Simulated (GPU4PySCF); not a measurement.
Mo(Cp)2(Cl)2 (C10H10Cl2Mo), SMILES [Cl][Mo+2][Cl].c1cc[cH-]c1.c1cc[cH-]c1 (of its parts, which are bonded in the computed structure), neutral, multiplicity 1.

The structure is a stationary point at B3LYP-D3(BJ)/def2-TZVP. The spin state was assumed, not searched. The isomer is the one that the SMILES or the coordinates give; other isomers of the formula were not compared. The def2 effective core potentials stand for the cores of Mo; spin–orbit coupling is left out.

Method: PBE/def2-TZVPD (GPU4PySCF).

The molecule is in vacuum.

**Question.** Estimate the frontier levels, gap, dipole moment and polarisability. (The exact figures need the calculation; the answer reports its results.)

**Answer.** 
The highest occupied level comes out as -4.35 eV and the lowest empty level is -2.52 eV. The orbital gap is 1.84 eV and the dipole moment comes out as 6.47 D. The quadrupole, principal values (traceless, Buckingham form, about the centre of nuclear charge) is -5.72, -3.99, 9.70 D·Å and the mean static polarisability is 174.7 bohr³ (25.88 Å³). The polarisability, principal values comes out as 162.0, 172.7, 189.3 bohr³.
